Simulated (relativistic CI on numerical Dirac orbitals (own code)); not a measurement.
## Sensitivity of the levels of Bh XXXIV to α and to the nuclear radius

Method of calculation: Dirac-Coulomb-Breit CI, orbitals from a KLI potential per configuration, derivatives by finite differences, unscaled Slater integrals, QED left out (own radial code, finite nucleus).

Configurations in the expansion (outside the closed core [Kr] 4d10 4f14): 5s²5p⁶5d⁶, 5s²5p⁶5d⁵5f, 5s²5p⁴5d⁸, 5s²5p⁶5d⁵6s, 5s5p⁶5d⁷, 5s²5p⁶5d⁴6s², 5p⁶5d⁸, 5s5p⁶5d⁶6s. Levels of other configurations are missing.

With x = (α/α₀)² − 1 an excitation energy changes as ω = ω₀ + qx; K = 2q/ω₀ is the relative enhancement. Terms are leading LS components, so labels can repeat. The field-shift factor is F = δν/δ⟨r²⟩ for the transition from the lowest level.

Lowest level 5s²5p⁶5d⁶ ³F4.

```tsv
Level	ω₀ (cm⁻¹)	q (cm⁻¹)	K	F (GHz/fm²)
5s²5p⁶5d⁶ ³P2	17105	1765	0.206	-2.86
5s²5p⁶5d⁶ ³P0	61343	8771	0.286	5.15
5s²5p⁶5d⁶ ⁵D3	211977	237000	2.24	63.9
5s²5p⁶5d⁶ ⁵D4	216359	232400	2.15	64.1
5s²5p⁶5d⁶ ⁵D1	222354	237000	2.13	64.8
5s²5p⁶5d⁶ ³G5	239558	232400	1.94	64.7
5s²5p⁶5d⁶ ³H6	242490	232100	1.91	65
5s²5p⁶5d⁶ ³F2	252110	234700	1.86	60
5s²5p⁶5d⁶ ³D3	257336	234700	1.82	66.6
5s²5p⁶5d⁶ ³P0	276508	231400	1.67	67.2
5s²5p⁶5d⁶ ³P1	288968	237500	1.64	67.2
5s²5p⁶5d⁶ ³D2	292367	241200	1.65	69.2
5s²5p⁶5d⁶ ¹G4	292657	237200	1.62	67.7
5s²5p⁶5d⁶ ³F3	295525	234000	1.58	66.8
5s²5p⁶5d⁶ ⁵D2	438057	471400	2.15	124
5s²5p⁶5d⁶ ⁵D0	443864	468100	2.11	131
5s²5p⁶5d⁶ ³H4	456720	468400	2.05	126
5s²5p⁶5d⁶ ⁵D3	461985	466800	2.02	127
5s²5p⁶5d⁶ ³H5	470034	468800	1.99	129
5s²5p⁶5d⁶ ¹I6	481735	467300	1.94	130
5s²5p⁶5d⁶ ³F3	483421	470500	1.95	131
5s²5p⁶5d⁶ ³D1	484996	465700	1.92	128
5s²5p⁶5d⁶ ¹G4	495669	466100	1.88	131
```

At this charge energies of transitions that change n are usually good to better than 1 %, and those within a shell (Δn = 0) to a few per cent. Terms inside the open d or f shell come out 10 to 20 % too wide with unscaled integrals.
